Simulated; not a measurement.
# Nudged elastic band run: CH$_{6}$AlBOSi

Input file:

```yaml
crystal:
  periodic: [false, false, false]
  atoms:
    - { symbol: B, position_ang: [-1.448734, -0.358686, 0.138745] }
    - { symbol: C, position_ang: [-0.143966, -0.538697, 1.024379] }
    - { symbol: Si, position_ang: [1.290825, 0.496302, 0.313757] }
    - { symbol: O, position_ang: [0.895849, 0.641046, -1.282459] }
    - { symbol: Al, position_ang: [-0.692748, 0.233059, -1.813058] }
    - { symbol: H, position_ang: [-2.545606, -0.493677, 0.61171] }
    - { symbol: H, position_ang: [-0.291891, -0.483397, 2.105498] }
    - { symbol: H, position_ang: [0.139547, -1.585131, 0.802605] }
    - { symbol: H, position_ang: [2.602412, -0.169392, 0.480987] }
    - { symbol: H, position_ang: [1.364299, 1.827208, 0.964452] }
    - { symbol: H, position_ang: [-1.104687, 0.374265, -3.325916] }
basis:
  gaussian: { orbitals: def2-SVP }
hamiltonian:
  xc: hf
neb:
  order_check: false
  images: 7
  f_tol: 0.03
  max_iterations: 60
  final_atoms:
    - { symbol: B, position_ang: [-1.26669828, -0.12113685, 0.30746461] }
    - { symbol: C, position_ang: [-0.23135099, -0.83993503, 1.19852907] }
    - { symbol: Si, position_ang: [1.14999458, 0.5834272, 1.01602394] }
    - { symbol: O, position_ang: [1.29760383, 0.15953588, -0.92068551] }
    - { symbol: Al, position_ang: [-0.37178984, 0.13780628, -1.59411965] }
    - { symbol: H, position_ang: [-2.23117445, 0.42773323, 0.76714731] }
    - { symbol: H, position_ang: [-0.48508079, -0.98808264, 2.24979528] }
    - { symbol: H, position_ang: [0.2800525, -1.72307935, 0.81471715] }
    - { symbol: H, position_ang: [2.15362569, 0.22332694, -1.3177295] }
    - { symbol: H, position_ang: [0.19417173, 1.7344495, 0.65614412] }
    - { symbol: H, position_ang: [-0.42405398, 0.34885484, -3.15658681] }
  initial_path:
    images:
      - { positions_ang: [[-1.448734, -0.358686, 0.138745], [-0.143966, -0.538697, 1.024379], [1.290825, 0.496302, 0.313757], [0.895849, 0.641046, -1.282459], [-0.692748, 0.233059, -1.813058], [-2.545606, -0.493677, 0.61171], [-0.291891, -0.483397, 2.105498], [0.139547, -1.585131, 0.802605], [2.602412, -0.169392, 0.480987], [1.364299, 1.827208, 0.964452], [-1.104687, 0.374265, -3.325916]] }
      - { positions_ang: [[-1.40344867, -0.44434192, 0.10920019], [-0.15366676, -0.56578724, 1.04503569], [1.27040815, 0.47131282, 0.33967114], [1.02825813, 0.52498656, -1.27899558], [-0.62043415, 0.15804705, -1.79133823], [-2.51363435, -0.44457328, 0.52205475], [-0.35205891, -0.41563634, 2.0952081], [0.15838681, -1.60482329, 0.92049238], [2.50871626, -0.09896075, 0.28921303], [1.26710262, 1.82458666, 0.90734204], [-1.12432913, 0.53808972, -3.13718351]] }
      - { positions_ang: [[-1.35816334, -0.52999784, 0.07965539], [-0.16336751, -0.59287747, 1.06569238], [1.2499913, 0.44632364, 0.36558529], [1.16066725, 0.40892712, -1.27553215], [-0.5481203, 0.0830351, -1.76961847], [-2.4816627, -0.39546955, 0.4323995], [-0.41222683, -0.34787568, 2.0849182], [0.17722663, -1.62451557, 1.03837975], [2.41502053, -0.02852949, 0.09743906], [1.16990625, 1.82196532, 0.85023207], [-1.14397127, 0.70191443, -2.94845103]] }
      - { positions_ang: [[-1.31287801, -0.61565376, 0.05011058], [-0.17306827, -0.61996771, 1.08634907], [1.22957445, 0.42133446, 0.39149943], [1.29307638, 0.29286769, -1.27206873], [-0.47580645, 0.00802315, -1.7478987], [-2.44969105, -0.34636583, 0.34274424], [-0.47239474, -0.28011503, 2.07462831], [0.19606644, -1.64420786, 1.15626713], [2.32132479, 0.04190176, -0.0943349], [1.07270987, 1.81934398, 0.79312211], [-1.1636134, 0.86573915, -2.75971854]] }
      - { positions_ang: [[-1.26759268, -0.70130968, 0.02056577], [-0.18276903, -0.64705795, 1.10700577], [1.2091576, 0.39634529, 0.41741358], [1.42548551, 0.17680825, -1.2686053], [-0.4034926, -0.0669888, -1.72617894], [-2.4177194, -0.2972621, 0.25308899], [-0.53256266, -0.21235437, 2.06433841], [0.21490626, -1.66390015, 1.2741545], [2.22762905, 0.11233301, -0.28610887], [0.97551349, 1.81672264, 0.73601214], [-1.18325553, 1.02956386, -2.57098605]] }
      - { positions_ang: [[-1.26736908, -0.55626647, 0.09229048], [-0.19491452, -0.69527722, 1.12988659], [1.19436684, 0.44311576, 0.56706617], [1.39351509, 0.17249016, -1.18162535], [-0.39556691, -0.01579003, -1.69316412], [-2.37108317, -0.11601327, 0.38160357], [-0.52069219, -0.40628644, 2.11070263], [0.23119282, -1.67869495, 1.15929516], [2.20912821, 0.14008149, -0.54401403], [0.78017805, 1.79615436, 0.71604513], [-0.99345514, 0.85938661, -2.71738624]] }
      - { positions_ang: [[-1.26714548, -0.41122326, 0.16401519], [-0.20706001, -0.74349649, 1.15276742], [1.17957609, 0.48988624, 0.71671876], [1.36154467, 0.16817206, -1.09464541], [-0.38764122, 0.03540874, -1.66014929], [-2.32444693, 0.06523556, 0.51011815], [-0.50882172, -0.60021851, 2.15706684], [0.24747938, -1.69348975, 1.04443583], [2.19062737, 0.16782997, -0.80191919], [0.58484261, 1.77558607, 0.69607813], [-0.80365476, 0.68920935, -2.86378643]] }
      - { positions_ang: [[-1.26692188, -0.26618006, 0.2357399], [-0.2192055, -0.79171576, 1.17564824], [1.16478533, 0.53665672, 0.86637135], [1.32957425, 0.16385397, -1.00766546], [-0.37971553, 0.08660751, -1.62713447], [-2.27781069, 0.24648439, 0.63863273], [-0.49695126, -0.79415057, 2.20343106], [0.26376594, -1.70828455, 0.92957649], [2.17212653, 0.19557846, -1.05982434], [0.38950717, 1.75501779, 0.67611112], [-0.61385437, 0.5190321, -3.01018662]] }
      - { positions_ang: [[-1.26669828, -0.12113685, 0.30746461], [-0.23135099, -0.83993503, 1.19852907], [1.14999458, 0.5834272, 1.01602394], [1.29760383, 0.15953588, -0.92068551], [-0.37178984, 0.13780628, -1.59411965], [-2.23117445, 0.42773323, 0.76714731], [-0.48508079, -0.98808264, 2.24979528], [0.2800525, -1.72307935, 0.81471715], [2.15362569, 0.22332694, -1.3177295], [0.19417173, 1.7344495, 0.65614412], [-0.42405398, 0.34885484, -3.15658681]] }
```

Command:

```bash
$ dft run input.yaml --threads 2 --pin off --max-ram 3072MiB --backend cpu --events-out ev --progress --plain --runs-dir out
```

Output, in part (warnings, iteration lines, the closing report on the highest movable image, with atoms numbered from 0):

```
NEB end point (image 0): max|allowed force component| = 1.883e-2 eV/Å (the criterion of neb.relax_end_points is 1.000e-2)
NEB end point (image 8): max|allowed force component| = 1.335e-2 eV/Å (the criterion of neb.relax_end_points is 1.000e-2)
NEB iter   1: max|band force component| = 8.848e0 eV/Å  barrier→ = 6.3705 eV  barrier← = 4.3013 eV  Δτ_max = 0.1983 Å  (340 SCF iters)
NEB iter   2: max|band force component| = 4.314e0 eV/Å  barrier→ = 4.5631 eV  barrier← = 2.4938 eV  Δτ_max = 0.1956 Å  (240 SCF iters)
NEB iter   3: max|band force component| = 2.067e0 eV/Å  barrier→ = 3.6086 eV  barrier← = 1.5393 eV  Δτ_max = 0.1939 Å  (253 SCF iters)
NEB iter   4: max|band force component| = 8.484e-1 eV/Å  barrier→ = 3.7995 eV  barrier← = 1.7303 eV  Δτ_max = 0.2000 Å  (240 SCF iters)
NEB iter   5: max|band force component| = 7.637e-1 eV/Å  barrier→ = 4.3624 eV  barrier← = 2.2931 eV  Δτ_max = 0.0903 Å  (242 SCF iters)
NEB iter   6: max|band force component| = 6.292e-1 eV/Å  barrier→ = 4.2865 eV  barrier← = 2.2173 eV  Δτ_max = 0.2000 Å  (251 SCF iters)
NEB iter   7: max|band force component| = 6.764e-1 eV/Å  barrier→ = 3.8916 eV  barrier← = 1.8224 eV  Δτ_max = 0.1004 Å  (241 SCF iters)
NEB iter   8: max|band force component| = 7.606e-1 eV/Å  barrier→ = 3.6029 eV  barrier← = 1.5336 eV  Δτ_max = 0.0500 Å  (247 SCF iters)
NEB iter   9: max|band force component| = 2.692e0 eV/Å  barrier→ = 3.5319 eV  barrier← = 1.4627 eV  CI = image 5  Δτ_max = 0.0500 Å  (246 SCF iters)
NEB iter  10: max|band force component| = 3.238e0 eV/Å  barrier→ = 3.6269 eV  barrier← = 1.5576 eV  CI = image 5  Δτ_max = 0.1008 Å  (247 SCF iters)
NEB iter  11: max|band force component| = 3.188e0 eV/Å  barrier→ = 4.0901 eV  barrier← = 2.0209 eV  CI = image 5  Δτ_max = 0.1964 Å  (242 SCF iters)
NEB iter  12: max|band force component| = 2.717e0 eV/Å  barrier→ = 4.4584 eV  barrier← = 2.3892 eV  CI = image 5  Δτ_max = 0.0784 Å  (243 SCF iters)
NEB iter  13: max|band force component| = 6.754e-1 eV/Å  barrier→ = 4.3061 eV  barrier← = 2.2369 eV  CI = image 5  Δτ_max = 0.1272 Å  (245 SCF iters)
NEB iter  14: max|band force component| = 7.099e-1 eV/Å  barrier→ = 4.2578 eV  barrier← = 2.1885 eV  CI = image 5  Δτ_max = 0.0639 Å  (247 SCF iters)
NEB iter  15: max|band force component| = 3.811e-1 eV/Å  barrier→ = 4.2493 eV  barrier← = 2.1801 eV  CI = image 5  Δτ_max = 0.1274 Å  (248 SCF iters)
NEB iter  16: max|band force component| = 4.081e-1 eV/Å  barrier→ = 4.2295 eV  barrier← = 2.1602 eV  CI = image 5  Δτ_max = 0.0638 Å  (244 SCF iters)
NEB iter  17: max|band force component| = 1.883e-1 eV/Å  barrier→ = 4.2246 eV  barrier← = 2.1554 eV  CI = image 5  Δτ_max = 0.0641 Å  (244 SCF iters)
NEB iter  18: max|band force component| = 1.762e-1 eV/Å  barrier→ = 4.2217 eV  barrier← = 2.1524 eV  CI = image 5  Δτ_max = 0.0429 Å  (250 SCF iters)
NEB iter  19: max|band force component| = 1.093e-1 eV/Å  barrier→ = 4.2198 eV  barrier← = 2.1506 eV  CI = image 5  Δτ_max = 0.0408 Å  (246 SCF iters)
NEB iter  20: max|band force component| = 1.236e-1 eV/Å  barrier→ = 4.2175 eV  barrier← = 2.1483 eV  CI = image 5  Δτ_max = 0.0204 Å  (249 SCF iters)
NEB iter  21: max|band force component| = 9.475e-2 eV/Å  barrier→ = 4.2164 eV  barrier← = 2.1471 eV  CI = image 5  Δτ_max = 0.0204 Å  (245 SCF iters)
NEB iter  22: max|band force component| = 6.352e-2 eV/Å  barrier→ = 4.2156 eV  barrier← = 2.1464 eV  CI = image 5  Δτ_max = 0.0204 Å  (217 SCF iters)
NEB iter  23: max|band force component| = 5.398e-2 eV/Å  barrier→ = 4.2149 eV  barrier← = 2.1456 eV  CI = image 5  Δτ_max = 0.0204 Å  (235 SCF iters)
NEB iter  24: max|band force component| = 5.205e-2 eV/Å  barrier→ = 4.2143 eV  barrier← = 2.1451 eV  CI = image 5  Δτ_max = 0.0204 Å  (215 SCF iters)
NEB iter  25: max|band force component| = 3.697e-2 eV/Å  barrier→ = 4.2138 eV  barrier← = 2.1446 eV  CI = image 5  Δτ_max = 0.0204 Å  (219 SCF iters)
NEB iter  26: max|band force component| = 2.764e-2 eV/Å  barrier→ = 4.2134 eV  barrier← = 2.1442 eV  CI = image 5  Δτ_max = 0.0204 Å  (202 SCF iters)
NEB iter  27: max|band force component| = 2.948e-1 eV/Å  barrier→ = 4.2131 eV  barrier← = 2.1439 eV  CI = image 5  Δτ_max = 0.0204 Å  (36 SCF iters)
NEB iter  28: max|band force component| = 3.162e-1 eV/Å  barrier→ = 4.2129 eV  barrier← = 2.1437 eV  CI = image 5  Δτ_max = 0.0369 Å  (237 SCF iters)
NEB iter  29: max|band force component| = 3.882e-2 eV/Å  barrier→ = 4.2128 eV  barrier← = 2.1436 eV  CI = image 5  Δτ_max = 0.0104 Å  (253 SCF iters)
NEB iter  30: max|band force component| = 2.705e-2 eV/Å  barrier→ = 4.2127 eV  barrier← = 2.1435 eV  CI = image 5  Δτ_max = 0.0000 Å  (475 SCF iters)
Total energy: -18269.54688339 eV, -671.3934644211 hartree
Atom 0 at    -1.382640    -0.292560     0.158271 Å, force    -0.000310    -0.007224    -0.002772 eV/Å
Atom 1 at    -0.185550    -0.607768     1.142952 Å, force     0.001626     0.004128    -0.000060 eV/Å
Atom 2 at     1.366701     0.433244     0.685762 Å, force     0.000822     0.000100    -0.001154 eV/Å
Atom 3 at     1.105883     0.567274    -1.134909 Å, force     0.001598     0.004256     0.002217 eV/Å
Atom 4 at    -0.479860     0.184790    -1.758226 Å, force    -0.002155     0.001488     0.000558 eV/Å
Atom 5 at    -2.523551    -0.299949     0.536014 Å, force     0.000462     0.001731     0.000947 eV/Å
Atom 6 at    -0.442008    -0.568708     2.204532 Å, force    -0.000442     0.000004     0.000162 eV/Å
Atom 7 at     0.080141    -1.655329     0.918748 Å, force    -0.001926    -0.000645     0.000094 eV/Å
Atom 8 at     2.203853     0.163239    -0.666504 Å, force    -0.000198    -0.002718    -0.000482 eV/Å
Atom 9 at     1.094376     1.793218     1.239756 Å, force     0.000232    -0.000046     0.000406 eV/Å
Atom 10 at    -0.772044     0.225449    -3.305694 Å, force     0.000291    -0.001074     0.000083 eV/Å
Dipole moment:    -0.326763    -0.188249    -0.089343 e Å
```

The run converged. The band force fell under the threshold earlier too, but the program's further tests of the path sent the band on. Neighbouring images differ by up to 1.7 eV, so the band resolves the path poorly. A vibrational analysis at the climbing image gives one clearly imaginary mode, 2159i cm⁻¹: a first-order saddle point. The orbitals stay closed-shell, which can raise the energy where a bond breaks towards radicals; this wasn't checked here.

Final band (atoms are numbered from 1 in the order of the input):

| image | path coordinate (Å) | energy (eV) | Si3–H9 (Å) | O4–H9 (Å) |
| --- | --- | --- | --- | --- |
| 0 | 0.00 | 0.00 | 1.48 | 2.58 |
| 1 | 0.37 | 0.03 | 1.48 | 2.54 |
| 2 | 0.73 | 0.25 | 1.48 | 2.36 |
| 3 | 1.10 | 1.05 | 1.47 | 2.04 |
| 4 | 1.47 | 2.72 | 1.50 | 1.66 |
| 5 | 1.84 | 4.21 | 1.61 | 1.26 |
| 6 | 2.55 | 2.52 | 2.27 | 0.95 |
| 7 | 3.26 | 2.17 | 2.54 | 0.95 |
| 8 | 3.97 | 2.07 | 2.57 | 0.95 |

Time of the run: 5.4 min on 2 threads of Intel(R) Xeon(R) Platinum 8488C (Sapphire Rapids) (shared host), peak memory 0.26 GiB.
